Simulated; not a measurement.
`FC=[Se]` + `CBO` → `CBOC=[Se]` + H–F  (substitution at a C–F bond)

Isolated molecules relaxed with PBE0-D4/def2-TZVP; ΔE leaves out vibrations. CCSD(T)/CBS adds triple-zeta CCSD(T) − MP2 to the extrapolated MP2 energy (def2 sets, frozen cores). This one scheme is used for every species. For Se outer-core shells are correlated without core-valence functions, which leaves a few kJ/mol of doubt a bond. Scalar relativity is left out up to krypton. One conformer a species, not always the lowest.

`FC=[Se]`:

```xyz
4

F     0.547    0.061    1.213
C     0.036   -0.097    0.007
Se   -0.792    1.148   -0.873
H     0.209   -1.112   -0.347
```

`CBO`:

Z-matrix (Å, degrees):
```
C
B 1 1.559
H 1 1.096 2 110.2
H 1 1.092 2 113.4 3 122.1
H 1 1.096 2 110.2 3 -115.8
O 2 1.357 1 119.4 3 -122.1
H 2 1.207 1 121.8 3 57.8
H 6 0.960 2 113.1 1 180.0
```

`CBOC=[Se]`:

Z-matrix (Å, degrees):
```
C
B 1 1.550
H 1 1.094 2 109.8
H 1 1.097 2 108.2 3 115.0
H 1 1.090 2 115.4 3 -124.8
O 2 1.383 1 124.5 3 134.7
H 2 1.196 1 122.9 3 -41.4
C 6 1.323 2 130.6 1 22.5
Se 8 1.757 6 127.3 2 38.9
H 8 1.089 6 111.2 2 -144.9
```

H–F:

Z-matrix (Å, degrees):
```
F
H 1 0.920
```

| species | SCS-MP2/def2-QZVPP energy (Eh) |
| --- | --- |
| `FC=[Se]` | -2538.74931 |
| `CBO` | -141.01492 |
| `CBOC=[Se]` | -2579.40473 |
| H–F | -100.36288 |

(1) Work out ΔE.

Largest T1 diagnostic among the species: 0.017.

## Answers

(1) ΔE = (-2579.40473) + (-100.36288) − (-2538.74931) − (-141.01492) = -0.00338 Eh = -0.09 eV. CCSD(T)/CBS gives -0.12 eV.

The D4 term adds −0.12 eV with B3LYP and −0.07 eV with PBE0; it sums over pairs of atoms, weighted by their polarisabilities, and B3LYP, whose exchange is more repulsive, gets the larger term. In def2-TZVPP, CCSD(T) changes the Hartree–Fock value by −0.07 eV (the triples alone add −0.02 eV) and MP2 changes it by −0.13 eV.

B3LYP here is the variant with VWN-RPA as its local correlation; programs differ in this.

Wall-clock times of runs on species here (2 to 10 atoms): CCSD(T)/def2-QZVPP single point, 0.75 s on 2 threads; MP2/def2-QZVPP single point (3 runs), 7 to 29 s each on 2 to 4 threads; CCSD(T)/def2-TZVPP single point (4 runs), 0.25 s to 2.2 min each on 2 to 4 threads; PBE0-D4/def2-TZVP vibrational analysis (3 runs), 1.2 to 39 s each on 2 threads. They ran on Arm Neoverse V1 or Intel Xeon Platinum 8175M (where recorded). Some hosts were shared with other jobs. The program was a development build.
